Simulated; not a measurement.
Reactions of C2H8SSi2, SMILES `[SiH3]C[SiH2]C=S`.

Calculated with an electronic-structure code (gas phase, PBE0-D4/def2-TZVP geometries, no zero-point term in ΔE). CBS: MP2 limit from def2 TZ/QZ plus the TZ coupled-cluster correction, frozen cores. This one scheme is used for every species. DFT in def2-TZVPP. B3LYP here is the variant with VWN-RPA as its local correlation; programs differ in this. def2 core potentials past Kr. For Br, Ga, Sn outer-core shells are correlated without core-valence functions, which leaves a few kJ/mol of doubt a bond. Scalar relativity is left out up to krypton. One conformer a species, not always the lowest.

```csv
reaction,r2SCAN-D4 (kJ/mol),PBE-D4 (kJ/mol),B3LYP-D4 (kJ/mol)
`[SiH3]C[SiH2]C=S` + `C=C([SiH3])Br` → `[SiH3]C[SiH2]Br` + `C=C([SiH3])C=S`,-141,-134,-135
`[SiH3]C[SiH2]C=S` + `FC(F)N[SiH3]` → `F[SiH2]C[SiH3]` + `FC(C=S)N[SiH3]`,-143,-134,-144
`[SiH3]C[SiH2]C=S` + `CCl` → `[SiH3]C[SiH2]Cl` + `CC=S`,-153,-144,-145
`[SiH3]C[SiH2]C=S` + `FCSS` → `S=C[SiH2]S` + `FCSC[SiH3]`,-28,-26,-26
`[SiH3]C[SiH2]C=S` + H–F → `FC[SiH3]` + `[SiH3]C=S`,122,121,116
`[SiH3]C[SiH2]C=S` + `O[BH][AlH2]` → `[AlH2][SiH2]C[SiH3]` + `OBC=S`,-71,-73,-59
`[SiH3]C[SiH2]C=S` + `CBOC` → `CO[SiH2]C[SiH3]` + `CBC=S`,29,35,39
`[SiH3]C[SiH2]C=S` + `[F][GaH2]` → `F[SiH2]C=S` + `[SiH3][CH2][GaH2]`,-19,-14,-19
`[SiH3]C[SiH2]C=S` + `[Cl][SnH3]` → `[SiH3][CH2][SnH2][Cl]` + `[SiH3]C=S`,20,19,17
```

Give the CCSD(T)/CBS values in the same order. (An estimate is asked.)

The program gave: -136, -150, -147, -32, 133, -62, 39, -30, 9 kJ/mol.

Largest T1 diagnostic: 0.019, for `CBC=S`.

Wall times of runs on species here (2 to 15 atoms): PBE-D4/def2-TZVPP single point (27 runs), 0.2 to 4.1 s each on 2 to 4 threads, plus one NVIDIA H100 GPU for 2 of the runs; PBE0-D4/def2-TZVP vibrational analysis (17 runs), 1.2 s to 4.1 min each on 2 to 4 threads. They ran on various AMD EPYC and Arm Neoverse processors (where recorded). Some hosts and some GPUs were shared, and the program was a development build.
